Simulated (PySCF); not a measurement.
## Hf(eta5-pyrrolyl)Cl3: computed shieldings and shifts

Hf(eta5-pyrrolyl)Cl3, C4H4Cl3HfN, point group C1.

Geometry:
```
atom   x (Å)   y (Å)   z (Å)
 Hf1  -0.114  -0.312  -1.284
  N2  -0.753  -1.060   0.867
  C3  -1.209   0.224   0.838
  C4  -0.141   1.143   0.872
  C5   1.035   0.365   0.948
  C6   0.607  -0.979   0.953
  H7  -2.277   0.438   0.768
  H8  -0.210   2.229   0.824
  H9   2.063   0.723   0.968
 H10   1.221  -1.880   0.987
Cl11   2.086  -0.323  -2.114
Cl12  -1.143   1.536  -2.307
Cl13  -1.134  -2.156  -2.298
```

GIAO calculations in PySCF 2.14.0 with density-fitted response routines on the PBE0-D3(BJ)/def2-SVP structure: isolated species, scalar relativity only through the core potential, equivalent atoms averaged; basis pcSseg-1 (def2-TZVP on Hf).

(1) Give the isotropic shieldings (ppm) with B3LYP, PBE0.

(2) And the chemical shifts, against references computed in the same way?

(3) Which part of the shielding of Cl11/Cl12/Cl13 depends on the functional?

Answers

(1) 
```json
{"atoms": "Cl11/Cl12/Cl13", "environment": "chlorine bonded to Hf", "B3LYP": "508", "PBE0": "533"}
{"atoms": "N2", "environment": "nitrogen bonded to 2 C, Hf", "B3LYP": "-56.9", "PBE0": "-49.1"}
{"atoms": "C3/C6", "environment": "carbon bonded to C, Hf, N, H", "B3LYP": "40.5", "PBE0": "46.5"}
{"atoms": "C4/C5", "environment": "carbon bonded to 2 C, Hf, H", "B3LYP": "47.1", "PBE0": "52.8"}
{"atoms": "H7/H10", "environment": "hydrogen on a carbon bonded to C, Hf, N", "B3LYP": "23.86", "PBE0": "23.65"}
{"atoms": "H8/H9", "environment": "hydrogen on a carbon bonded to 2 C, Hf", "B3LYP": "24.22", "PBE0": "23.97"}
{"atoms": "HOMO–LUMO gap (eV)", "environment": "–", "B3LYP": "5.75", "PBE0": "6.17"}
```

(2) 
```
         atoms  nucleus, reference  B3LYP   PBE0
Cl11/Cl12/Cl13           35Cl, HCl    423    410
            N2            15N, NH3  320.4  314.7
         C3/C6            13C, TMS  138.7  137.9
         C4/C5            13C, TMS  132.2  131.6
        H7/H10             1H, TMS   7.52   7.62
         H8/H9             1H, TMS   7.16   7.29
```

(3) Diamagnetic: B3LYP 1150, PBE0 1149 ppm; paramagnetic: B3LYP -642, PBE0 -616 ppm. The diamagnetic part, set mainly by inner electrons, hardly moves; the paramagnetic part goes with low-lying magnetically allowed excitations and carries the spread.

Hf is described by an effective core potential, so it has no shielding of its own here; spin–orbit effects on the atoms bonded to it, which can be large, are absent, and the values of these neighbours are rough. The averaged Cl atoms aren't alike in the static structure (σ from 468 to 529 ppm); the average presumes fast exchange among these sites. Experimental scales use liquid or dissolved standards, which lie at an offset from isolated NH3 (liquid NH3: subtract about 20 ppm). Unscaled 15N shifts of sp2 nitrogen come out 20 to 40 ppm too high even then.

Wall-clock times with 13 atoms in the input: B3LYP/pcSseg-1 Hf:def2-TZVP NMR shielding, 51 s; PBE0/pcSseg-1 Hf:def2-TZVP NMR shielding, 74 s. They ran on one thread of Intel Xeon Platinum 8259CL. The times give a sense of scale, and aren't a controlled comparison. The hosts were shared with other jobs, which can slow a run.
